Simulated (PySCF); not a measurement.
Structure problem from calculated spectra and properties.

Elements present: C, Ge and H. Monoisotopic mass: 200.0620 u.

| Quantity | Value |
| --- | --- |
| Rotational structure | rotational constants A, B, C: 1.731, 0.657, 0.600 GHz [PBE0-D3(BJ)/def2-SVP] |
| 13C NMR | chemical shifts (computed TMS as zero) by class: 143.0 (1 C), 121.7 (1 C), 49.0 (1 C), 27.9 (1 C), 27.1 (1 C), 26.5 (2 C), 17.5 (2 C) ppm [GIAO B97-2/pcSseg-1] |
| NMR, other nuclei | isotropic shieldings of nuclei other than C and H, by class: 1323 (1 Ge) ppm [GIAO B97-2/pcSseg-1] |
| 1H NMR | chemical shifts (computed TMS as zero) by class: 5.82 (1 H), 5.28 (1 H), 5.26 (1 H), 5.02 (1 H), 2.22 (1 H), 2.15 (1 H), 2.06 (2 H), 1.67 (2 H), 1.39 (2 H), 1.16 (6 H) ppm [GIAO B97-2/pcSseg-1] |
| Dipole | 0.51 D [B97-2/pcSseg-1] |

Gas-phase values; electronic properties from PySCF, density fitting. Levels stand in brackets. Geometry: PBE0-D3(BJ)/def2-SVP, one conformer, isolated molecule. The calculation is non-relativistic and has no spin–orbit coupling, an omission that weighs most on germanium. Each NMR value is the plain mean over a class of atoms that symmetry, rotation or inversion makes alike.

Problem. Which formula fits the mass and the elements?

Solution. C9H18Ge (calculated 200.0620). No other formula that holds each of these elements comes within 0.0003 u with a fitting electron parity and a possible valence count.

Problem. Propose a structure and show how it fits.

Solution. Numbering: `[CH2:1]=[CH:2][CH2:3][C:4]([CH3:5])([CH3:6])[GeH:7]1[CH2:8][CH2:9][CH2:10]1`. 9 carbons fall into 7 classes; from least to most shielded: alkene CH carbon [C2] (143.0 ppm), terminal =CH2 carbon [C1] (121.7 ppm), allylic carbon [C3] (49.0 ppm), chain sp3 carbon bound to germanium [C4] (27.9 ppm), four-membered-ring carbon [C9] (27.1 ppm), methyl carbon [C5/C6] (26.5 ppm, 2 C, up to 3.5 ppm apart in this geometry), ring sp3 carbon bound to germanium [C8/C10] (17.5 ppm, 2 C). Hydrogen classes from least to most shielded: 1 H on an alkene CH carbon, C2 (5.82 ppm), 1 H on a terminal =CH2 carbon, C1 (5.28 ppm), 1 H on a terminal =CH2 carbon, C1 (5.26 ppm), 1 H on a germanium bonded to 3 C and H, Ge7 (5.02 ppm), 1 H on a four-membered-ring carbon, C9 (2.22 ppm), 1 H on a four-membered-ring carbon, C9 (2.15 ppm), 2 H on an allylic carbon, C3 (2.06 ppm, a mean of values up to 0.9 ppm apart in this geometry), 2 H on 2 like atoms (sp3 carbon bound to germanium), C8/C10 (1.67 ppm), 2 H on 2 like atoms (sp3 carbon bound to germanium), C8/C10 (1.39 ppm), 6 H on 2 methyl carbons, C5/C6 (1.16 ppm, a mean of values up to 1.0 ppm apart in this geometry). The other shieldings belong to: 1323 ppm, germanium bonded to 3 C and H [Ge7]. The optimised geometry has point group C1 and is an asymmetric top. Structure: `C=CC[C](C)(C)[GeH]1[CH2]C[CH2]1`. Computed isomers that give other values at the same levels: `C[C@@H]1CCC[C@@H]1[GeH]1[CH2]C[CH2]1` (13C chemical shifts (computed TMS as zero) by class: 41.1 (1 C), 37.9 (1 C), 33.4 (1 C), 32.4 (1 C), 26.2 (1 C), 25.8 (1 C), 21.5 (1 C), 20.2 (1 C), 18.6 (1 C) ppm); `C[C@@H]1CCC[C@H]1[GeH]1[CH2]C[CH2]1` (13C chemical shifts (computed TMS as zero) by class: 42.5 (1 C), 38.1 (1 C), 36.4 (1 C), 31.1 (1 C), 26.7 (1 C), 25.7 (1 C), 21.0 (1 C), 20.8 (1 C), 19.7 (1 C) ppm); `C1CC[CH]([GeH]2[CH2]CC[CH2]2)C1` (13C chemical shifts (computed TMS as zero) by class: 31.9 (2 C), 31.1 (2 C), 28.8 (1 C), 27.0 (2 C), 9.9 (2 C) ppm). The assignments are read from this structure; whether some other isomer fits the data as well wasn't checked. NMR values of atoms bound to Ge lack the spin–orbit term that these neighbours bring.

Shape of the structure used: `[CH2:1]=[CH:2][CH2:3][C:4]([CH3:5])([CH3:6])[GeH:7]1[CH2:8][CH2:9][CH2:10]1`: C1–C2–C3–C4 112°, C2–C3–C4–C5 -62°, C3–C4–Ge7–C8 65°.

Wall times with 28 atoms in the input: B97-2/pcSseg-1 NMR shielding (4 runs), 2.6 to 3.5 min each; PBE0-D3(BJ)/def2-SVP geometry optimisation, 16 min. They ran on one thread of AMD EPYC or Intel Xeon at 2.7 GHz. This isn't a like-for-like benchmark. The hosts were shared with other jobs, which can slow a run.
